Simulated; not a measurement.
Polarisabilities and homonuclear dispersion coefficients (atomic units). Method: scalar-relativistic Kohn-Sham, LDA (Slater exchange, Perdew-Wang correlation), spin-unpolarised, spherical densities, finite nucleus; Fermi nuclear charge, rms radius of each element as measured or else 0.836 A^(1/3) + 0.57 fm; computed with a radial shooting solver on a logarithmic mesh with Libxc functionals. Response by self-consistent Sternheimer equations with the Hartree and adiabatic LDA kernel, the relativistic mass of each level held fixed and spin-orbit coupling left out. For heavy and open-shell atoms this level of theory can miss by tens of per cent. "Uncoupled" leaves out the induced potential. Quadrupole and octupole values are given only where no p, d or f shell is open.

| species | configuration | alpha1 (bohr^3) | alpha1, uncoupled | alpha2 (bohr^5) | alpha3 (bohr^7) | C6 | C8 | recommended alpha1 |
|---|---|---|---|---|---|---|---|---|
| Rh2+ | [Kr] 4d7 | 7.797 | 11.68 | - | - | 41.81 | - | - |
| I3+ | [Kr] 4d10 5s2 5p2 | 9.914 | 17.06 | - | - | 56.32 | - | - |
| Fr | [Rn] 7s1 | 288.6 | 367.8 | 9852 | 357500 | 4605 | 796300 | 317.8 +/- 2.4 |
| Ag2+ | [Kr] 4d9 | 6.284 | 9.560 | - | - | 32.75 | - | - |
| Lr3+ | [Rn] 5f14 | 5.957 | 13.12 | 11.47 | 86.91 | 40.83 | 441.9 | - |
| Ta3+ | [Xe] 4f14 5d2 | 7.473 | 11.05 | - | - | 36.98 | - | - |

Recommended values: Schwerdtfeger and Nagle, table of static dipole polarisabilities (2023 update), measured or computed.

Beside tabulated values, note that spin-unpolarised runs miss the spin-polarisation part of the exchange energy of open shells.

Cost: 6 timed runs behind this took 0.53 to 1.1 s of wall time each (median 0.73 s), on one thread (processor not recorded).
